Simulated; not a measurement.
Question: The mean radii <r> (bohr) of the occupied orbitals of an atom or ion are listed with their occupations. Calculated with a radial shooting solver on a logarithmic mesh with Libxc functionals: scalar-relativistic Kohn-Sham, LDA (Slater exchange, Perdew-Wang correlation), spin-unpolarised, spherical densities, finite nucleus; Fermi nuclear charge, rms radius of each element as measured or else 0.836 A^(1/3) + 0.57 fm.

| orbital | occ. | <r> |
|---|---|---|
| 1s | 2 | 0.01505 |
| 2s | 2 | 0.06330 |
| 2p | 6 | 0.05801 |
| 3s | 2 | 0.1633 |
| 3p | 6 | 0.1660 |
| 3d | 10 | 0.1506 |
| 4s | 2 | 0.3570 |
| 4p | 6 | 0.3819 |
| 4d | 10 | 0.3989 |
| 4f | 14 | 0.4071 |
| 5s | 2 | 0.7680 |
| 5p | 6 | 0.8691 |
| 5d | 10 | 1.068 |
| 6p | 6 | 2.241 |
| 7s | 2 | 4.874 |

Name the element and its charge.

Answer: Z = 86, radon, charge 0: Rn in [Xe] 4f14 5d10 6p6 7s2. The 1s radius gives Z: for a bare nucleus <r> = (2 gamma + 1)/(2Z) with gamma = sqrt(1 - (Z/c)^2), 0.01487 bohr for Z = 86, and screening makes it slightly larger (0.01505 here). The occupations add up to 86, and the charge is Z minus that.

Cost: the run behind this took 0.21 s of wall time on one thread (processor not recorded).
